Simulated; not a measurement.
The gradient vanishes at this geometry of BiCl3.

```xyz
4

Bi    -0.4738     0.0000     0.0000
Cl    -0.7255     0.0000     2.5309
Cl    -0.7255     0.0000    -2.5309
Cl     1.9247     0.0000     0.0000
```
Charge 0, spin multiplicity 1.

Question: Is this stationary point a minimum or a saddle point for PBE0-D3(BJ)/def2-TZVP with def2 ECPs, restricted? Give the evidence from the Hessian.

Answer: First-order saddle, 119i cm⁻¹. Modes (cm⁻¹): 119i, 44, 113, 274, 293, 354. The lowest imaginary mode moves mainly Cl2, Cl3. Stepping along it and relaxing lowers the energy by 30.1 kcal/mol: the bonds are kept, in a shape that is pyramidal, angles summing to 294° (that point against this one: Bi–Cl 2.42 against 2.40/2.54 Å; sorted bond angles differing by up to 71°), and the point group is then C3v (minimum). The finite-difference Hessian keeps the D3 coordination weights fixed. Spin–orbit coupling is left out, which matters for heavy atoms.
